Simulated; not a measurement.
Harmonic frequencies (cm⁻¹) at PBE0-D4/def2-TZVP from the program: 36, 120, 249, 360, 395, 445, 458, 587, 603, 649, 672, 697, 745, 778, 930, 939, 953, 1132, 2210, 2219, 2222, 2238, 2577, 2667.

Each molecule was computed in one conformer, which needn't be the lowest.

Q: Which molecule is it?
A. `[SiH3][SiH2]BCl`
B. `B[SiH]([SiH3])Cl`
C. `B[SiH2][SiH2]Cl`
D. `C=C=CC`

A: C.

Wall times of runs on species here: PBE0-D4/def2-TZVP vibrational analysis (4 runs), 53 s to 3.5 min each. They ran on 2 to 4 threads of various Arm Neoverse and Intel Xeon processors. Shared hosts; development build.
